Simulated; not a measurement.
Isolated molecules relaxed with PBE0-D4/def2-TZVP; ΔE leaves out vibrations. CCSD(T)/CBS is the MP2 limit (def2-TZVPP, def2-QZVPP) plus CCSD(T) − MP2 in def2-TZVPP, frozen cores. This one scheme is used for every species. For Ge outer-core shells are correlated without core-valence functions, which leaves a few kJ/mol of doubt a bond. Scalar relativity is left out up to krypton. Each species was taken in one conformer, which may not be the lowest.

Reaction (formal exchange of groups at the Si–S bond): `N[SiH2][S][AlH2]` + `[CH3][GeH3]` → `N[SiH2][CH2][GeH3]` + `[AlH2][SH]`

```csv
level,ΔE (kJ/mol)
SCS-MP2/def2-TZVPP,68.3
CCSD/def2-TZVPP,64.8
```

Task: What does CCSD(T)/CBS give? (Best estimate.)

Result: Computed: +68.1 kJ/mol. The listed levels differ from it by 0.2, -3.3 kJ/mol.

Largest T1 diagnostic among the species: 0.011.

CCSD(T)/CBS has its own doubt, a few kJ/mol and more with outer-core shells, so smaller differences from it don't rank the levels.

Wall-clock times of runs on species here: CCSD(T)/def2-TZVPP single point (4 runs), 5.5 s to 7.2 min each. They ran on 2 to 4 threads of Arm Neoverse V1 or Arm Neoverse V2 (where recorded). Some shared hosts; development build.
